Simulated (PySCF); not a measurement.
A GIAO shielding run with PySCF (density fitting, scalar relativity only through the core potential, gas phase) on SMILES [I][Hf+]1234([I])([I])<-[cH]5[cH]->1[cH]->2[cH-]->3[cH]->45, C₅H₅HfI₃:

```
$ OMP_NUM_THREADS=1 python probes_run.py task.json out

{"job": {"kind": "nmr", "xc": "wB97X-D", "basis": {"default": "pcSseg-1", "Hf": "def2-TZVP", "I": "def2-TZVP"}, "pop": false}, "charge": 0, "multiplicity": 1}
Hf     0.015881     0.001974    -1.317341
C     -1.215338    -0.089534     0.842946
C     -0.462942     1.111363     0.869708
C      0.909520     0.765859     0.878080
C      1.006328    -0.650510     0.873434
C     -0.306082    -1.178100     0.857645
H     -2.302331    -0.163052     0.807306
H     -0.867965     2.121592     0.870077
H      1.745913     1.464165     0.873389
H      1.931275    -1.225680     0.867861
H     -0.572338    -2.233613     0.844775
I      2.532381     0.003706    -2.356728
I     -1.201736     2.170577    -2.428878
I     -1.231994    -2.142568    -2.439044
```

Hardware: 1 thread of an Arm Neoverse V1, shared host. The job also computes ring-centre shieldings.

Question: How large is the calculation?

Answer: 122 electrons, 300 basis functions and 1500 auxiliary functions.

Question: How long does it take, and how much memory does it need?

Answer: 2.9 min of wall time, with 19 SCF cycles and 7 response iterations; peak memory 1.8 GiB. Times on a shared host scatter by some tens of per cent.

Question: And these other runs on the same molecule and hardware: GIAO shielding at PBE0/pcSseg-1 (def2-TZVP on Hf, def2-TZVP on I)?

Answer: PBE0/pcSseg-1 (def2-TZVP on Hf, def2-TZVP on I): 300 functions, 2.8 min.
